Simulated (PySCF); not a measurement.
# Electric field gradients and quadrupole coupling constants

C3H12OSi2.
Geometry (PBE0-D3(BJ)/def2-SVP, Å), atoms numbered from 1 in this order:
```xyz
18
C3H12OSi2 angstrom
C     -3.2110   -0.0918    0.4936
C     -1.9712    0.4627   -0.1930
C     -0.6777   -0.2178    0.2550
Si     0.8647    0.4433   -0.5720
O      2.1819   -0.3759    0.0261
Si     3.8304   -0.5016    0.0732
H     -3.1499    0.0362    1.5863
H     -3.3260   -1.1694    0.2944
H     -4.1265    0.4126    0.1478
H     -1.9036    1.5483   -0.0018
H     -2.0838    0.3604   -1.2869
H     -0.5442   -0.1123    1.3467
H     -0.7257   -1.3044    0.0613
H      0.7936    0.2509   -2.0555
H      1.0236    1.9074   -0.2973
H      4.3779   -0.7688   -1.2922
H      4.1928   -1.6294    0.9777
H      4.4373    0.7621    0.5933
```

Field gradients from the PBE0/pcSseg-1 density (PySCF, non-relativistic), principal values in atomic units, ordered |Vxx| ≤ |Vyy| ≤ |Vzz|:

```tsv
atom	Vxx	Vyy	Vzz
O5	-0.4623	-0.6951	1.1575
```

Q: Find the asymmetry η = (Vxx − Vyy)/Vzz and the couplings χ = eQV/h (234.96 MHz × Q in barn × V in au), with Q(17O) = −0.0256 b.

A: 
```
atom      environment  nucleus     η  χzz (MHz)  χxx (MHz)  χyy (MHz)
  O5  siloxane oxygen      17O  0.20      -6.96       2.78       4.18
```

The tensor is traceless: Vxx + Vyy + Vzz = 0.

Q: What is Vzz at O5 in SI units (1 au = 9.71736 × 10²¹ V/m²)?

A: 1.1575 au = 11.247 × 10²¹ V/m².

Q: And the gradient at the other heavy atoms, for which no coupling is worked out here?

A: 
| atom | environment | Vzz (au) | η |
| --- | --- | --- | --- |
| C1 | methyl carbon | 0.045 | 0.02 |
| C2 | chain CH2 carbon | 0.064 | 0.78 |
| C3 | sp3 carbon bound to silicon | -0.095 | 0.48 |
| Si4 | oxygen-bound silicon | 0.590 | 0.25 |
| Si6 | oxygen-bound silicon | 0.530 | 0.05 |

Were the hydrogens deuterons (Q(2H) = 0.00286 b), χzz would run from 91 kHz (H15, H14, H18 and H16) to 197 kHz (H9).

The structure is a single PBE0-D3(BJ)/def2-SVP conformer in the gas phase; no vibrational or solvent corrections. These gradients aren't converged with respect to the basis.

These values come from a run that also computed NMR shieldings. Hardware: Arm Neoverse V2, one thread, shared host with 192 logical CPUs at a one-minute load of 76. Cost: 19 s wall, 0.97 GiB resident at most.
